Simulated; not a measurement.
Isolated molecules relaxed with PBE0-D4/def2-TZVP; ΔE leaves out vibrations. CBS: MP2 limit from def2 TZ/QZ plus the TZ coupled-cluster correction, frozen cores. Functionals use def2-TZVPP. B3LYP here is the variant with VWN-RPA as its local correlation; programs differ in this.

Consider the isomerisation: `[SiH3]B1C[SiH2]O1` → `B1C[SiH2][SiH2]O1`.

`[SiH3]B1C[SiH2]O1`:

Cartesian coordinates in Å:
```
Si -2.200 0.288 -0.266
B -0.251 -0.155 0.064
C 1.078 0.677 -0.296
Si 1.813 -0.818 0.521
O 0.188 -1.302 0.681
H -2.421 0.503 -1.725
H -3.141 -0.764 0.204
H -2.539 1.568 0.420
H 1.258 0.823 -1.362
H 1.173 1.640 0.210
H 2.460 -0.671 1.849
H 2.581 -1.788 -0.301
```

`B1C[SiH2][SiH2]O1`:

```xyz
12

B    -0.665   -0.867   -1.105
C     0.555   -1.217   -0.159
Si    1.071    0.325    0.802
Si   -0.910    1.428    0.224
O    -1.371    0.279   -0.918
H    -1.027   -1.594   -1.990
H     0.183   -1.966    0.555
H     1.370   -1.709   -0.695
H     2.282    0.970    0.226
H     1.300    0.095    2.254
H    -1.969    1.513    1.264
H    -0.819    2.745   -0.457
```

| level | ΔE (kJ/mol) | difference from CCSD(T)/CBS |
| --- | --- | --- |
| B3LYP-D4 | -78.8 | -2.4 |
| ωB97X-V | -76.3 | 0.1 |
| ωB97M-V | -75.0 | 1.4 |
| PBE | -72.7 | 3.7 |
| r2SCAN | -76.9 | -0.5 |
| PBE0 | -76.5 | -0.1 |
| B3LYP | -74.3 | 2.1 |
| HF/def2-TZVPP | -78.3 | -1.9 |
| SCS-MP2/def2-TZVPP | -72.6 | 3.8 |
| CCSD/def2-TZVPP | -74.9 | 1.5 |
| CCSD(T)/def2-TZVPP | -74.4 | 2.0 |
| HF/def2-QZVPP | -78.3 | -1.9 |
| MP2/def2-QZVPP | -75.6 | 0.8 |
| SCS-MP2/def2-QZVPP | -73.9 | 2.5 |
| HF/CBS(def2) | -78.3 | -1.9 |
| MP2/CBS(def2) | -76.4 | 0.0 |
| CCSD(T)/CBS | -76.4 | 0 |

Largest T1 diagnostic among the species: 0.014.

From PBE to PBE0 (25 % exact exchange), in def2-TZVPP and without D4, ΔE moves by −3.8 kJ/mol. The D4 term adds −4.5 kJ/mol with B3LYP and −2.2 kJ/mol with PBE0; it sums over pairs of atoms, weighted by their polarisabilities, and B3LYP, whose exchange is more repulsive, gets the larger term. In def2-TZVPP, CCSD(T) changes the Hartree–Fock value by +3.9 kJ/mol (the triples alone add +0.5 kJ/mol) and MP2 changes it by +3.9 kJ/mol.

CCSD(T)/CBS has its own doubt, a few kJ/mol and more with outer-core shells, so smaller differences from it don't rank the levels.

Wall times of runs on species here (12 atoms): PBE0-D4/def2-TZVPP single point (2 runs), 3 to 3.7 s each; B3LYP-D4/def2-TZVPP single point (2 runs), 5 to 6 s each; wB97X-V/def2-TZVPP single point (2 runs), 8.5 to 9.5 s each; MP2/def2-QZVPP single point (2 runs), 24 to 28 s each; PBE0-D4/def2-TZVP relaxation (2 runs), 28 to 29 s each; CCSD(T)/def2-TZVPP single point (2 runs), 2.5 to 3 min each. They ran on 4 threads of Arm Neoverse V1 or Arm Neoverse V2. The hosts were shared with other jobs. The program was a development build.
